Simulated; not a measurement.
Reactions of C$_{2}$H$_{6}$Cl$_{2}$S$_{2}$Si, SMILES `CS[Si](Cl)(Cl)SC`.

Isolated molecules relaxed with PBE0-D4/def2-TZVP; ΔE leaves out vibrations. CBS: MP2 limit from def2 TZ/QZ plus the TZ coupled-cluster correction, frozen cores. This one scheme is used for every species, atoms too. Functionals use def2-TZVPP. B3LYP here is the variant with VWN-RPA as its local correlation; programs differ in this. Open shells (•) are unrestricted, without spin–orbit coupling. Spin–orbit coupling would lower the free atoms: a little for C, Cl, S, Si. One conformer a species, not always the lowest.

```csv
reaction,CCSD(T)/CBS(def2) (eV)
`CS[Si](Cl)(Cl)SC` + H–F → `CS[Si](F)(Cl)Cl` + CH₃SH,-0.71
`CS[Si](Cl)(Cl)SC` + H₂ → `CS[SiH](Cl)Cl` + CH₃SH,0.51
`CS[Si](Cl)(Cl)SC` → 2 C• + 2 Cl• + 6 H• + 2 S• + Si•,48.14
`CS[Si](Cl)(Cl)SC` → `Cl[Si]Cl` + `CSSC`,3.04
`CS[Si](Cl)(Cl)SC` → Cl₂ + `CS[Si]SC`,?
```

**Question.** Fill in the missing values. (Estimate.)

**Answer.** The calculation gave: `CS[Si](Cl)(Cl)SC` → Cl₂ + `CS[Si]SC`: +5.43 eV.

Largest T1 diagnostic: 0.015, for `CS[Si]SC`.

Wall-clock times of runs on species here: PBE0-D4/def2-TZVP relaxation (10 runs), 0.15 s to 1.7 min each. They ran on 2 to 4 threads of various AMD EPYC, Arm Neoverse and Intel Xeon processors (where recorded), plus one NVIDIA H100 GPU for one of the runs. Some shared hosts and GPUs; development build.
